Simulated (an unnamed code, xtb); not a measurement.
Breaking the Si1–H3 bond in BrH3Si (SMILES [SiH3]Br) (multiplicity 1 held, fragments rigid). Energies count from the point at 1.476 Å.
Geometry at that point (charge 0, multiplicity 1):
```tsv
atom	x (Å)	y (Å)	z (Å)
Si	-1.4770	0.0448	0.0178
Br	0.7572	-0.0230	-0.0091
H	-1.9032	1.4226	-0.2939
H	-1.9369	-0.3488	1.3635
H	-1.9821	-0.8973	-0.9993
```

```json
[
 {"level": "GFN2-xTB", "energy at R = 4.722 Å (eV)": "4.647", "cost": "-"},
 {"level": "R-HF/def2-SVP", "energy at R = 4.722 Å (eV)": "7.631", "cost": "-"},
 {"level": "U-HF/def2-SVP", "energy at R = 4.722 Å (eV)": "3.280", "cost": "-"},
 {"level": "R-MP2/def2-SVP", "energy at R = 4.722 Å (eV)": "5.240", "cost": "-"},
 {"level": "U-MP2/def2-SVP", "energy at R = 4.722 Å (eV)": "3.858", "cost": "-"},
 {"level": "R-SCS-MP2/def2-SVP", "energy at R = 4.722 Å (eV)": "4.857", "cost": "-"},
 {"level": "U-SCS-MP2/def2-SVP", "energy at R = 4.722 Å (eV)": "3.966", "cost": "-"},
 {"level": "R-CCSD/def2-SVP", "energy at R = 4.722 Å (eV)": "4.392", "cost": "-"},
 {"level": "U-CCSD/def2-SVP", "energy at R = 4.722 Å (eV)": "3.965", "cost": "-"},
 {"level": "R-CCSD(T)/def2-SVP", "energy at R = 4.722 Å (eV)": "3.617", "cost": "-"},
 {"level": "U-CCSD(T)/def2-SVP", "energy at R = 4.722 Å (eV)": "3.965", "cost": "-"},
 {"level": "R-CCSDT/def2-SVP", "energy at R = 4.722 Å (eV)": "3.987", "cost": "-"},
 {"level": "R-CCSDT(Q)/def2-SVP", "energy at R = 4.722 Å (eV)": "3.945", "cost": "-"},
 {"level": "CASSCF(2,2)/def2-SVP", "energy at R = 4.722 Å (eV)": "3.677", "cost": "-"},
 {"level": "SC-NEVPT2 on CASSCF(2,2)/def2-SVP", "energy at R = 4.722 Å (eV)": "3.831", "cost": "×1"},
 {"level": "FIC-NEVPT4(SD) on CASSCF(2,2)/def2-SVP", "energy at R = 4.722 Å (eV)": "3.949", "cost": "×1"},
 {"level": "FIC-MRCISD on CASSCF(2,2)/def2-SVP", "energy at R = 4.722 Å (eV)": "3.945", "cost": "-"},
 {"level": "FIC-MRCISD+Q on CASSCF(2,2)/def2-SVP", "energy at R = 4.722 Å (eV)": "3.970", "cost": "×1"}
]
```

The rows run from 3.280 (U-HF/def2-SVP) to 7.631 eV (R-HF/def2-SVP). In def2-SVP the value moves R-HF 7.631, R-MP2 5.240, R-CCSD 4.392, R-CCSD(T) 3.617, a shift of -4.014 from R-HF to R-CCSD(T). At this long bond R-CCSD ends too high and R-CCSD(T) too low (FIC-MRCISD+Q gives 3.970 eV, R-CCSDT(Q) 3.945 eV), which is a failure of these methods on a closed-shell reference and not the bond's true energy.

R- and RO- levels are restricted; in cc, def2 and unpolarised 6-31G sets they are followed outwards from rest. U- levels take the lowest unrestricted solution at each point, which mixes spins at long bonds. Active spaces are followed from a long bond inwards. Curves can end on different states.

Frozen-core correlation. Filled d and f shells under p-block atoms count as core.

Doubts at one or more of the structures used: a restricted determinant that unrestricted orbitals would lower (R-HF/def2-SVP, R-MP2/def2-SVP, R-SCS-MP2/def2-SVP, R-CCSD/def2-SVP, R-CCSD(T)/def2-SVP, R-CCSDT/def2-SVP, R-CCSDT(Q)/def2-SVP); a spin-contaminated determinant (U-HF/def2-SVP, U-MP2/def2-SVP, U-SCS-MP2/def2-SVP, U-CCSD/def2-SVP, U-CCSD(T)/def2-SVP); other coupled-cluster roots lie near (R-CCSD/def2-SVP, R-CCSD(T)/def2-SVP, R-CCSDT/def2-SVP, R-CCSDT(Q)/def2-SVP); T1 above 0.05 (R-CCSD/def2-SVP, R-CCSD(T)/def2-SVP, R-CCSDT/def2-SVP, R-CCSDT(Q)/def2-SVP).

Run with the unnamed code (Gaussian basis) for Hartree–Fock, density functionals and correlated methods; xtb for the GFN methods. Values without a source in brackets are computed. The GFN methods have no spin term and hold the electronic entropy of 300 K.

Costs are rough ratios of core time to FIC-NEVPT4(SD) on CASSCF(2,2)/def2-SVP (about 2.4 s over the structures, on one shared machine); a dash marks a level with no comparable run of its own.

The unnamed code is an electronic-structure program.
